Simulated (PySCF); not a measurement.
Successive ionisation energies of one element at GMP2 (screened spin-orbit), starting from the ion with 22 electrons. Calculated with PySCF 2.14, two-component X2C-1e (Gaussian nucleus, no Breit or QED terms), each ion in its own even-tempered basis; GMP2 freezes the deep shells of the larger ions and drops the highest virtual spinors; eV.

7509.2, 7675.4, 7857.3, 8026.6, 8503.1, 8649.9, 8810.1, 8959.3, 9908.3, 10082.6, 10434.3, 10596.6

(1) Which element is it?

## Answers

(1) Francium (Fr, Z = 87); the list starts at Fr⁶⁵⁺. The hydrogenic estimate 13.606 eV × (q + 1)²/n² with q = 65 and n = 3 gives 6585.2 eV for the first entry, a lower bound because the other electrons screen the nucleus only in part.
